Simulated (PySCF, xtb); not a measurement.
CH₆FNSi, SMILES CN[SiH2]F.

GFN2-xTB (xtb 6.7.1) at its own geometry gives an orbital gap of 5.48 eV and a dipole moment of 2.00 D.

The structure is a stationary point at PBE0-D3(BJ)/def2-SVP. One conformer was computed; it need not be the lowest.

Q: What does PySCF with ωB97X/def2-TZVP give? (An estimate is asked for; the answer gives what the named calculation found.)

A: gap 12.50 eV (levels -9.78 and 2.72 eV), dipole 2.17 D.
